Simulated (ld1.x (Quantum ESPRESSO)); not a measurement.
# Building the PAW potential for polonium (Po) (revPBE, scalar-relativistic).

* Element: polonium (Po)
* Generator: ld1.x (Quantum ESPRESSO) 7.5
* Type: PAW
* Functional: revPBE
* Relativity: scalar-relativistic
* Frozen core: [Xe] 4f14
* Valence charge: 16
* Reference configuration: 5d10 6s2 6p4
* Partial waves: 6s (bound): rcut 1.45, rcutus 1.55 bohr; 6s channel at 0.5 Ry: rcut 1.45, rcutus 1.55 bohr; 6p (bound): rcut 2.10, rcutus 2.45 bohr; 6p channel at -0.1 Ry: rcut 2.10, rcutus 2.45 bohr; 5d (bound): rcut 1.10, rcutus 1.40 bohr; 5d channel at -2.15 Ry: rcut 1.10, rcutus 1.40 bohr; 5f channel at 0.35 Ry: rcut 2.15, rcutus 2.25 bohr
* Local potential: all-electron potential smoothed inside 1.90 bohr (lloc = -1)
* Core correction: a·sin(br)/r model core, default radius (ld1.x builds one for every PAW set, though the input has nlcc=.false.)
* Augmentation charge: BESSEL, radius 1.10 bohr

All-electron outer shells of the reference configuration (revPBE, scalar-relativistic, ld1.x):

```csv
shell,level (eV),outermost node (bohr),outermost maximum (bohr)
5s,-171.85,0.43,0.76
5p,-106.15,0.47,0.83
5d,-33.19,0.50,0.99
6s,-16.85,0.96,1.79
6p,-5.57,1.11,2.30
```

Does the generator finish with these settings?

No. ld1.x (Quantum ESPRESSO) 7.5 stopped with "new_paw_hamiltonian: negative rho": the pseudo-density turned negative during the self-consistent test, most likely because a state had been found with a wrong node count and its wave set to zero before. Before that it printed "Warning: n=1, l=0 expected 0 nodes, found 1".

Run time: the calculation behind this lasted 0.84 s of wall time on one thread (processor not recorded).
